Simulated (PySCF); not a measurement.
One formula, CH10GeOSi2, several structures.

PySCF, wB97X-D/def2-SVPD, density fitting, gas phase; each molecule at its own PBE0-D3(BJ)/def2-SVP geometry, one conformer. Singlet excitations by full TDDFT with frozen cores, triplets by Tamm–Dancoff TDDFT and ionisation energies by ΔSCF, from the lowest of the holes tried. 

Torsions of the conformers computed, which needn't be the lowest (atom-mapped SMILES):
- `[SiH3:1][O:2][SiH2:3][CH2:4][GeH3:5]`: Si1–O2–Si3–C4 -26°, O2–Si3–C4–Ge5 62°
- `[CH3:1][SiH2:2][Si@H:3]([OH:4])[GeH3:5]`: C1–Si2–Si3–O4 -46°, H–O4–Si3–Si2 -176°
- `[CH3:1][Si@@H:2]([GeH3:3])[O:4][SiH3:5]`: C1–Si2–O4–Si5 -96°
- `[SiH3:1][CH2:2][GeH2:3][O:4][SiH3:5]`: Si1–C2–Ge3–O4 36°, C2–Ge3–O4–Si5 74°
- `[CH3:1][O:2][GeH2:3][SiH2:4][SiH3:5]`: C1–O2–Ge3–Si4 64°, O2–Ge3–Si4–Si5 -55°

Reference: `[SiH3]O[SiH2][CH2][GeH3]`, with HOMO energy -10.20 eV, LUMO energy 1.60 eV, lowest singlet excitation 7.41 eV, lowest triplet excitation 7.13 eV, mean polarisability 98.8 au, dipole moment 0.99 D and vertical ionisation energy 10.34 eV.

Changes against it:

| molecule | Δ electronic energy (kcal/mol) | Δ HOMO energy (eV) | Δ LUMO energy (eV) | Δ lowest singlet excitation (eV) | Δ lowest triplet excitation (eV) | Δ mean polarisability (au) | Δ dipole moment (D) | Δ vertical ionisation energy (eV) |
| --- | --- | --- | --- | --- | --- | --- | --- | --- |
| [SiH3][CH2][GeH2][O][SiH3] | +13.2 | +0.10 | -0.07 | -0.38 | -0.38 | +0.2 | +0.88 | -0.12 |
| C[O][GeH2][SiH2][SiH3] | +44.9 | +0.96 | -0.48 | -1.46 | -1.68 | +11.1 | +0.24 | -0.99 |

Rows whose labels were lost:

| row | Δ electronic energy (kcal/mol) | Δ HOMO energy (eV) | Δ LUMO energy (eV) | Δ lowest singlet excitation (eV) | Δ lowest triplet excitation (eV) | Δ mean polarisability (au) | Δ dipole moment (D) | Δ vertical ionisation energy (eV) |
| --- | --- | --- | --- | --- | --- | --- | --- | --- |
| P | -5.2 | +0.75 | -0.18 | -0.99 | -1.29 | +3.9 | -0.11 | -0.75 |
| Q | +14.4 | +1.00 | -0.63 | -1.70 | -1.94 | +11.1 | -0.07 | -1.05 |

Problem. Which row belongs to which of `C[SiH2][Si@H](O)[GeH3]` and `C[Si@@H]([GeH3])O[SiH3]`?

Solution. P = `C[Si@@H]([GeH3])O[SiH3]` and Q = `C[SiH2][Si@H](O)[GeH3]`. P and Q are told apart most clearly by the electronic energy (-5.2 against +14.4 kcal/mol).

Problem. Which row has the smallest HOMO–LUMO gap and which the largest, and does the HOMO or the LUMO shift more there?

Solution. Smallest, counted from the reference: Q, -1.63 eV (HOMO +1.00, LUMO -0.63), the larger shift being that of the HOMO. Largest: `[SiH3][CH2][GeH2][O][SiH3]`, -0.17 eV (HOMO +0.10, LUMO -0.07), the larger shift being that of the HOMO. The gap of the reference itself lies above all of them.

The pairwise dispersion term of wB97X-D wasn't added to the energies; at a given geometry it leaves orbitals and properties as they are.

Run times: 5 timed runs behind this (TDDFT wB97X-D/def2-SVPD; inputs of 15 atoms) took 2 to 4.6 min of wall time each (median 3.2 min), on one thread of various Arm Neoverse processors. The hosts were shared with other jobs, which can slow a run.
